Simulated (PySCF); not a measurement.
A survey of 29Si NMR shifts

- structure optimised with GFN2-xTB
- NMR shieldings at PBE0/pcSseg-1/GIAO
- run in PySCF
- a single conformation, isolated molecule, non-relativistic Hamiltonian, equivalent nuclei averaged

Shieldings were converted by a linear fit to measured shifts: 29Si: δ = 279.94 − 0.822σ (rms 8.9 ppm, 72 shifts, 25.8 ppm with the 6 outliers that the fit left out vs TMS, solution or neat liquid). A few per cent of atoms miss by over 2 rms, more outside the fitted compound classes.

Problem. Give the 29Si shifts of `CC(=S)C#C[Si@@H](C)P`, `N#C/C(C=O)=N\[SiH2]C=O`, `O=C1C=C([SiH2]F)C1`, `CCCN(C)[SiH3]`, `COCO[SiH3]`, `CC#CC1=C[SiH2]C1([SiH3])[SiH3]`.

Solution. 
```json
{"compound": "CC(=S)C#C[Si@@H](C)P", "environment": "silicon bonded to 2 C, P, H", "δ (ppm)": "-42.7"}
{"compound": "N#C/C(C=O)=N\\[SiH2]C=O", "environment": "silicon bonded to C, N, 2 H", "δ (ppm)": "-50.7"}
{"compound": "O=C1C=C([SiH2]F)C1", "environment": "silicon bonded to C, F, 2 H", "δ (ppm)": "-15.5"}
{"compound": "CCCN(C)[SiH3]", "environment": "silicon bonded to N, 3 H", "δ (ppm)": "-47.3"}
{"compound": "COCO[SiH3]", "environment": "silicon bonded to O, 3 H", "δ (ppm)": "-40.0"}
{"compound": "[CH3:1][C:2]#[C:3][C:4]1=[CH:5][SiH2:6][C:7]1([SiH3:8])[SiH3:9]", "environment": "Si6: silicon bonded to 2 C, 2 H, in a 4-membered ring", "δ (ppm)": "-37.5"}
{"compound": "[CH3:1][C:2]#[C:3][C:4]1=[CH:5][SiH2:6][C:7]1([SiH3:8])[SiH3:9]", "environment": "Si8/9: silicon bonded to C, 3 H (×2)", "δ (ppm)": "-59.5"}
```

Run times: 6 timed runs behind this (PBE0/pcSseg-1 NMR shielding; inputs of 12 to 21 atoms) took 7.8 s to 2.7 min of wall time each (median 26 s), on one thread of various AMD EPYC, Arm Neoverse and Intel Xeon processors (where recorded). Some hosts were shared with other jobs, which can slow a run.
